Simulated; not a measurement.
Consider the redistribution: `CC[SiH2][SnH3]` + `C[Si](O)(F)F` → `C[Si](F)(F)[SnH3]` + `CC[SiH2]O`.

Program: an electronic-structure code. Geometries: PBE0-D4/def2-TZVP. ΔE: electronic, gas phase. CCSD(T)/CBS is the MP2 limit (def2-TZVPP, def2-QZVPP) plus CCSD(T) − MP2 in def2-TZVPP, frozen cores. Functionals use def2-TZVPP. B3LYP here is the variant with VWN-RPA as its local correlation; programs differ in this. Elements past krypton have def2 core potentials. For Sn outer-core shells are correlated without core-valence functions, which leaves a few kJ/mol of doubt a bond. One conformer a species, not always the lowest.

| level | ΔE (kJ/mol) | difference from CCSD(T)/CBS |
| --- | --- | --- |
| PBE-D4 | 47.1 | -5.3 |
| r2SCAN-D4 | 51.9 | -0.5 |
| PBE0-D4 | 51.7 | -0.7 |
| B3LYP-D4 | 47.4 | -5.0 |
| ωB97X-V | 47.9 | -4.5 |
| ωB97M-V | 49.3 | -3.1 |
| B2PLYP | 48.4 | -4.0 |
| PBE | 45.7 | -6.7 |
| r2SCAN | 51.4 | -1.0 |
| PBE0 | 50.4 | -2.0 |
| B3LYP | 45.1 | -7.3 |
| HF/def2-TZVPP | 51.3 | -1.1 |
| MP2/def2-TZVPP | 54.3 | 1.9 |
| SCS-MP2/def2-TZVPP | 51.4 | -1.0 |
| CCSD/def2-TZVPP | 54.0 | 1.6 |
| CCSD(T)/def2-TZVPP | 54.1 | 1.7 |
| HF/def2-QZVPP | 50.8 | -1.6 |
| MP2/def2-QZVPP | 53.2 | 0.8 |
| SCS-MP2/def2-QZVPP | 50.3 | -2.1 |
| HF/CBS(def2) | 50.7 | -1.7 |
| MP2/CBS(def2) | 52.6 | 0.2 |
| CCSD/CBS(def2) | 52.3 | -0.1 |
| CCSD(T)/CBS | 52.4 | 0 |

Largest T1 diagnostic among the species: 0.013.

From PBE to PBE0 (25 % exact exchange), in def2-TZVPP and without D4, ΔE moves by +4.7 kJ/mol.

CCSD(T)/CBS has its own doubt, a few kJ/mol and more with outer-core shells, so smaller differences from it don't rank the levels.

Wall-clock times of runs on species here (9 to 14 atoms): PBE0-D4/def2-TZVPP single point (4 runs), 1.3 to 5.5 s each on 2 to 4 threads, plus one NVIDIA H100 GPU for one of the runs; PBE0-D4/def2-TZVP vibrational analysis (2 runs), 65 to 72 s each on 4 threads. They ran on various AMD EPYC and Intel Xeon processors. The hosts and some GPUs were shared with other jobs. The program was a development build.
